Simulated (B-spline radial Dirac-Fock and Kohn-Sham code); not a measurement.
The computed values come from a radial finite-basis atomic code: multi-electron Dirac-Fock with separately optimised hole states, Breit and Lamb-shift corrections added in first order. Free neutral atoms.

Q: Order these X-ray lines by photon energy, lowest first.
A. Tl Lγ2
B. Dy Lη
C. Hg Lβ2
D. Hf Lβ3
E. Po Lβ7
F. Ir Lℓ

A: B (6531.3 eV), F (8035.9 eV), D (9165.5 eV), C (11921.7 eV), E (13626.5 eV), A (14625.0 eV).
